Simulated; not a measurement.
An input meant for AlI₃ (charge 0, singlet).

```yaml
crystal:
  periodic: [false, false, false]
  atoms:
    - {symbol: Al, position_ang: [-0.000009, -0.000012, 0.000001]}
    - {symbol: I, position_ang: [1.721228, -0.016760, 0.009224]}
    - {symbol: I, position_ang: [-0.843598, 1.286092, -0.012256]}
    - {symbol: I, position_ang: [-0.752245, -1.269321, 0.003037]}
basis:
  gaussian: {orbitals: def2-TZVPP}
hamiltonian: {xc: {name: BLYP}, dispersion: d3bj}
scf: {lower_state_search: off}
output: {forces: true}
```

```sh
$ dft run in.yaml --threads 4 --pin off --events-out ev --progress --plain --max-ram 3916MiB
```

It prints (some lines left out):

```
Functional definition: BLYP
1370 factors; their error is unknown
mean field evaluation 1: about -30835.5513 eV, gradient 8.0e1 eV
mean field evaluation 2: about -30799.0713 eV, gradient 1.7e2 eV
mean field evaluation 4: about -30844.7626 eV, gradient 3.9e0 eV
mean field evaluation 8: about -30844.7636 eV, gradient 2.6e-1 eV
mean field evaluation 16: about -30844.7637 eV, gradient 1.2e-4 eV
mean field -30844.76369215 eV, -1133.5241583549 hartree, gradient 4.7e-6 eV, S^2 0.000000; 0 other end points of the search recorded, 0 dependent functions left out
reference -30844.76396207 eV, -1133.5241682742 hartree; 44, 44 occupied and 148, 148 virtual orbitals, 1370 factors
Total energy: -30845.39253131 eV, -1133.5472677676 hartree
Atom 0 at    -0.000009    -0.000012     0.000001 Å, force    43.430911    15.088920     0.174990 eV/Å
Atom 1 at     1.721228    -0.016760     0.009224 Å, force    43.605403     0.357410     0.230461 eV/Å
Atom 2 at    -0.843598     1.286092    -0.012256 Å, force   -40.579341    67.712894    -0.622175 eV/Å
Atom 3 at    -0.752245    -1.269321     0.003037 Å, force   -46.456973   -83.159224     0.216724 eV/Å
Dipole moment:    -0.055093    -0.006972    -0.000245 e Å
Checks for a lower state left out: stability, starts, cluster_reference, orbital_swaps, neighbouring_geometries, increment
```

Problem. What is wrong with this run?

Solution. The geometry is squeezed to about two thirds of its size. Self-consistency was reached. The result belongs to that input, not to the species as meant.

Run time: the run behind this (4 atoms in its input) took 1.8 s on 4 threads of Arm Neoverse V1. The host was shared, so the time is rough. The program was a development build.
